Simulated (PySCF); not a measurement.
Here is a job for PySCF.
```python
from pyscf import gto, scf, mcscf
import numpy

mol = gto.M(
    atom='''
N    -1.082818    0.234667    0.150296
C     0.406267    0.246821   -0.262982
O     1.099767   -0.617944    0.081543
H    -1.316227    1.074420    0.701856
H    -1.693094    0.221205   -0.681127
H    -1.268703   -0.608006    0.720828
H     0.622010    1.132339   -0.868083
''',
    basis='6-31g*',
    charge=1,
    spin=0,
    verbose=4,
)

mf = scf.RHF(mol)
mf.kernel()
mc = mcscf.CASCI(mf, 5, 4)
mc.fix_spin_(ss=0.0)
mc.kernel()
occ = numpy.linalg.eigvalsh(mc.fcisolver.make_rdm1(mc.ci, mc.ncas, mc.nelecas))[::-1]
ss = mc.fcisolver.spin_square(mc.ci, mc.ncas, mc.nelecas)[0]
print('natural occupations', occ.round(4), ' <S^2>', round(ss, 4))
```

What is the computed SCF-reference Mulliken (on the basis functions themselves) charges in atom order (PySCF with CASCI(4,5)/6-31G*)?

N1 -0.97, C2 0.49, O3 -0.31, H4 0.50, H5 0.50, H6 0.50, H7 0.30

What SCF-reference HOMO-LUMO gap does CASCI(4,5)/6-31G* give?

17.05 eV

What SCF-reference HOMO energy does CASCI(4,5)/6-31G* give?

-19.34 eV

Estimate the natural occupations of the active orbitals that CASCI(4,5)/6-31G* returns for this input.

2.00, 1.95, 0.05, 0.00, 0.00

Estimate the nuclear repulsion energy that CASCI(4,5)/6-31G* returns for this input.

76.8796 Eh
